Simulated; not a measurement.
Telling isomers of BrFGaH3Si apart by their spectra

These gas-phase data were calculated for one isomer of BrFGaH3Si at PBE0-D3(BJ)/def2-SVP (harmonic, unscaled wavenumbers; equilibrium rotational constants with average atomic masses):

| Quantity | Value |
| --- | --- |
| rotational constants | 2.874, 1.019, 0.7954 GHz |
| all wavenumbers above 1500 cm⁻¹ | 2246, 1991, 1977 |

Candidates:

(1) `F[SiH2][GaH][Br]`, a singlet
(2) `F[Si@H]([GaH2])Br`, a singlet

**Question.** Assign the data to one candidate and say why.

**Answer.** Candidate (2). 1 mode lies between 2000 and 2380 cm⁻¹, one for each Si–H bond, while (1) has 2.

The same quantities for all candidates:

|  | rotational constants (GHz) | wavenumbers above 1500 cm⁻¹ | E above the lowest, PBE0-D3(BJ)/def2-SVP (kcal/mol) |
| --- | --- | --- | --- |
| (1) | 6.227, 0.8103, 0.7231 | 2242, 2232, 1997 | 0.0 |
| (2) | 2.874, 1.019, 0.7954 | 2246, 1991, 1977 | 10.6 |

Harmonic stretches to hydrogen usually lie a few per cent above observed fundamentals. Each candidate is one conformer. Programs: an electronic-structure code.

Timing: 4 timed runs behind this (inputs of 7 atoms) took 26 to 97 s of wall time each, on 2 threads of AMD EPYC 7R43 (Zen 3). Launch command: `dft run input.yaml --threads 2 --pin off --max-ram 4350MiB --events-out events.jsonl --progress --plain --runs-dir runs`. The hosts were shared, and the program was a development build.
